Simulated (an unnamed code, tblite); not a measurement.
Cost and result up the ladder for mer-MoBr3(py)3 (C15H15Br3MoN3) (37 atoms). Total charge 0; quartet. Geometry: r2SCAN-D4/def2-SVP.

Cartesian coordinates in Å:
```
Mo -0.6034 -0.7527 -0.5431
Br -2.4919 1.0054 -0.6021
Br 1.4367 -2.3212 -0.3464
Br -1.9834 -2.4775 -1.7871
N 0.6043 0.7576 0.5452
C 1.3266 0.4135 1.6340
C 2.0870 1.3348 2.3488
C 2.1262 2.6634 1.9185
C 1.3881 3.0186 0.7868
C 0.6354 2.0450 0.1360
H 1.2980 -0.6440 1.9100
H 2.6462 1.0024 3.2264
H 2.7208 3.4081 2.4553
H 1.3816 4.0432 0.4080
H 0.0114 2.2852 -0.7290
N -1.3395 -1.4973 1.3870
C -1.7769 -0.6550 2.3469
C -2.2352 -1.1050 3.5817
C -2.2549 -2.4781 3.8370
C -1.8119 -3.3495 2.8401
C -1.3603 -2.8259 1.6317
H -1.7737 0.4072 2.0866
H -2.5797 -0.3808 4.3233
H -2.6151 -2.8629 4.7955
H -1.8135 -4.4319 2.9864
H -1.0037 -3.4641 0.8199
N 0.1768 0.0451 -2.4342
C 1.4922 0.2969 -2.6032
C 2.0067 0.8116 -3.7896
C 1.1349 1.0685 -4.8503
C -0.2242 0.7990 -4.6784
C -0.6674 0.2914 -3.4600
H 2.1377 0.0473 -1.7564
H 3.0801 0.9954 -3.8746
H 1.5099 1.4669 -5.7975
H -0.9465 0.9756 -5.4784
H -1.7196 0.0636 -3.2745
```

The unnamed code on 2 threads of AMD EPYC 7R13 on a shared host and a share (18 GiB) of an NVIDIA H100 80GB HBM3; xTB runs through tblite. Times are rough, summed over both states, and most runs start from the orbitals of an earlier one. r2SCAN0-D4/def2-TZVP serves as the yardstick here, not as an exact answer. The other state is a triplet.

In the def2 sets Mo takes a core potential; there is no spin–orbit coupling. The xTB rows come from tblite. B3LYP takes the VWN-RPA correlation. Single mean-field runs in def2-TZVP are fitted with def2-universal-jkfit. HOMO above LUMO, or a gap near zero within one spin, warns that the state may not be the lowest or that an electron is smeared out.

Raw xTB energies of ions are shifted by several eV, and xTB has no spin-polarisation term.

| level | functions | wall time |
| --- | --- | --- |
| GFN1-xTB | 138 | – |
| GFN2-xTB | 123 | – |
| LDA (SPW92)/def2-TZVP | 832 | 40 s |
| PBE-D4/def2-TZVP | 832 | 42 s |
| r2SCAN-D4/def2-TZVP (with forces) | 832 | 50 s |
| B3LYP-D4/def2-TZVP (with forces) | 832 | 52 s |
| PBE0-D4/def2-TZVP | 832 | 54 s |
| r2SCAN0-D4/def2-TZVP | 832 | 71 s |

Question: Estimate what each level gives for the vertical IE (eV).

Answer: 
```
                            level  vertical IE (eV)  difference from r2SCAN0-D4/def2-TZVP (eV)                                     remarks
                         GFN1-xTB             10.59                                       3.79                                           –
                         GFN2-xTB             10.61                                       3.82                                           –
            LDA (SPW92)/def2-TZVP              6.23                                      -0.56  gap within one spin near zero (+1 triplet)
                 PBE-D4/def2-TZVP              6.15                                      -0.65                                           –
r2SCAN-D4/def2-TZVP (with forces)              6.39                                      -0.40                                           –
 B3LYP-D4/def2-TZVP (with forces)              6.47                                      -0.32                                           –
                PBE0-D4/def2-TZVP              6.58                                      -0.21                                           –
             r2SCAN0-D4/def2-TZVP              6.79                                       0.00                                           –
```
